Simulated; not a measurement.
PBE against PBE0 for Zn(Et)(SH), multiplicity 1. Each level is taken at its own relaxed geometries (where no basis is named, def2-TZVP; DFT functionals carry a dispersion term only where D3 is named).

The structure compared is the lowest at PBE0 among those that both levels reach and that pass the checks made (modes over 15 cm⁻¹, clear bonding, no singlet with degenerate open orbitals and, where defined, T1 under 0.022 for singlets or 0.03 for open shells and <S²> within 0.1 of the pure value). Its geometry at PBE0:

```xyz
10

Zn    -1.3899     0.2844     0.0340
C      0.4798     0.4278     0.5684
C      1.4910    -0.2009    -0.3876
H      0.5658    -0.0206     1.5638
H      0.6937     1.4934     0.7037
H      1.4502     0.2501    -1.3822
H      1.3220    -1.2731    -0.5159
H      2.5163    -0.0795    -0.0222
S     -3.4809     0.1586    -0.5739
H     -3.6479    -1.0402     0.0121
```
Charge 0, spin multiplicity 1.

| quantity | PBE | PBE0 | PBE − PBE0 |
|---|---|---|---|
| mean C–C bond (Å) | 1.535 | 1.527 | +0.008 |
| mean C–H bond (Å) | 1.101 | 1.094 | +0.007 |
| mean C–Zn bond (Å) | 1.956 | 1.950 | +0.006 |
| mean S–H bond (Å) | 1.356 | 1.345 | +0.011 |
| mean S–Zn bond (Å) | 2.189 | 2.181 | +0.008 |
| highest mode (cm⁻¹) | 3035 | 3115 | -80 |
| harmonic zero-point energy (kcal/mol) | 44.68 | 45.99 | -1.31 |

The ab initio and DFT runs are restricted. Only some starts were tried; other isomers or loose complexes may lie lower. Modes are matched by rank, not by symmetry. 

PBE0 is itself an approximate functional, so these are differences between two approximations. Differences are taken before rounding.
Like structures have the same bonds, angles within 12° and torsions within 30°; open shells and d-metal species must also agree within 0.045 Å and 12 % in the top mode, and such a diatomic may not be both longer by over 0.015 Å and stiffer by over 3 % at one level, to screen out the grossest mismatches of electronic state.
Bonds are judged by distance (1.2 times the sum of covalent radii, 1.32 for bridging hydrogen, 1.5 where pieces are held stiffly; atoms across a flat four-ring of two O, N, S or halogen bridges, and doubly bridged s-block atoms, are not joined).
